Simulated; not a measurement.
Input (PBE0/def2-TZVP):

Input:
```yaml
crystal:
  periodic: [false, false, false]
  atoms:
    - {symbol: Sn, position_ang: [-0.22632255, -0.10713605, -0.18719715]}
    - {symbol: O, position_ang: [1.25384322, 0.49019374, 1.01936476]}
    - {symbol: H, position_ang: [1.28538196, 1.43525240, 1.20493941]}
basis:
  gaussian:
    orbitals: def2-TZVP
hamiltonian:
  xc: {name: PBE0}
magnetization: {spin_polarized: true, initial_magnetization: 1}
relax: {f_tol: 0.003, max_steps: 100}
```

Output:

```
Functional definition: PBE0
integrals: 0.02 GiB planned
656 factors; their error is unknown
mean field: 0.27 GiB planned
mean field evaluation 1: about -7887.1652 eV, gradient 4.2e1 eV
mean field evaluation 2: about -7805.1001 eV, gradient 1.2e2 eV
mean field evaluation 4: about -7893.4589 eV, gradient 4.1e0 eV
mean field evaluation 8: about -7893.5976 eV, gradient 2.0e-1 eV
mean field evaluation 16: about -7893.5977 eV, gradient 3.1e-5 eV
mean field -7893.59772861 eV, -290.0843660535 hartree, gradient 5.6e-6 eV, S^2 0.754087; 1 other end points of the search recorded, 0 dependent functions left out
the calculation of the forces begins
reference -7893.59775739 eV, -290.0843671114 hartree; 16, 15 occupied and 71, 72 virtual orbitals, 656 factors
relax step   1: F+E_penalty+E_count = -7893.59772861 eV  Δ(F+E_penalty+E_count) = +0.000e0 eV  max|allowed force component| = 2.462e-1 eV/Å  Δτ_max = 0.0000 Å  (64 SCF iters, accepted)
these checks for a lower state are left out or cut short: starts, cluster_reference, orbital_swaps, neighbouring_geometries, increment
integrals: 0.02 GiB planned
656 factors; their error is unknown
mean field: 0.27 GiB planned
mean field evaluation 32: about -7893.6012 eV, gradient 9.1e-5 eV
mean field -7893.60117592 eV, -290.0844927400 hartree, gradient 9.1e-6 eV, S^2 0.754095; 0 other end points of the search recorded, 0 dependent functions left out
the calculation of the forces begins
reference -7893.60120468 eV, -290.0844937970 hartree; 16, 15 occupied and 71, 72 virtual orbitals, 656 factors
relax step   2: F+E_penalty+E_count = -7893.60117592 eV  Δ(F+E_penalty+E_count) = -3.447e-3 eV  max|allowed force component| = 3.184e-2 eV/Å  Δτ_max = 0.0144 Å  (55 SCF iters, accepted)
these checks for a lower state are left out or cut short: starts, cluster_reference, orbital_swaps, neighbouring_geometries, increment
integrals: 0.02 GiB planned
656 factors; their error is unknown
mean field: 0.27 GiB planned
mean field -7893.60119414 eV, -290.0844934095 hartree, gradient 1.4e-5 eV, S^2 0.754095; 0 other end points of the search recorded, 0 dependent functions left out
the calculation of the forces begins
reference -7893.60122290 eV, -290.0844944663 hartree; 16, 15 occupied and 71, 72 virtual orbitals, 656 factors
relax step   3: F+E_penalty+E_count = -7893.60119414 eV  Δ(F+E_penalty+E_count) = -1.822e-5 eV  max|allowed force component| = 5.355e-3 eV/Å  Δτ_max = 0.0005 Å  (54 SCF iters, accepted)
these checks for a lower state are left out or cut short: starts, cluster_reference, orbital_swaps, neighbouring_geometries, increment
integrals: 0.02 GiB planned
656 factors; their error is unknown
mean field: 0.27 GiB planned
mean field -7893.60119563 eV, -290.0844934644 hartree, gradient 1.4e-5 eV, S^2 0.754095; 0 other end points of the search recorded, 0 dependent functions left out
the calculation of the forces begins
reference -7893.60122439 eV, -290.0844945212 hartree; 16, 15 occupied and 71, 72 virtual orbitals, 656 factors
relax step   4: F+E_penalty+E_count = -7893.60119563 eV  Δ(F+E_penalty+E_count) = -1.494e-6 eV  max|allowed force component| = 1.076e-3 eV/Å  Δτ_max = 0.0003 Å  (54 SCF iters, accepted)
integrals: 0.02 GiB planned
656 factors; their error is unknown
mean field: 0.27 GiB planned
mean field evaluation 64: about -7893.5119 eV, gradient 8.2e-5 eV
mean field evaluation 96: about -7893.4295 eV, gradient 2.4e0 eV
mean field -7893.60119563 eV, -290.0844934644 hartree, gradient 1.4e-5 eV, S^2 0.754095; 2 other end points of the search recorded, 0 dependent functions left out
the calculation of the forces begins
reference -7893.60122439 eV, -290.0844945212 hartree; 16, 15 occupied and 71, 72 virtual orbitals, 656 factors
Total energy: -7893.60122439 eV, -290.0844945212 hartree
Atom 0 at    -0.217149    -0.098913    -0.178944 Å, force     0.000120    -0.000553    -0.000005 eV/Å
Atom 1 at     1.252090     0.487043     1.017516 Å, force    -0.001076    -0.000167    -0.000831 eV/Å
Atom 2 at     1.277962     1.430180     1.198535 Å, force     0.000956     0.000719     0.000836 eV/Å
Dipole moment:    -0.243763     0.190520    -0.149168 e Å
```
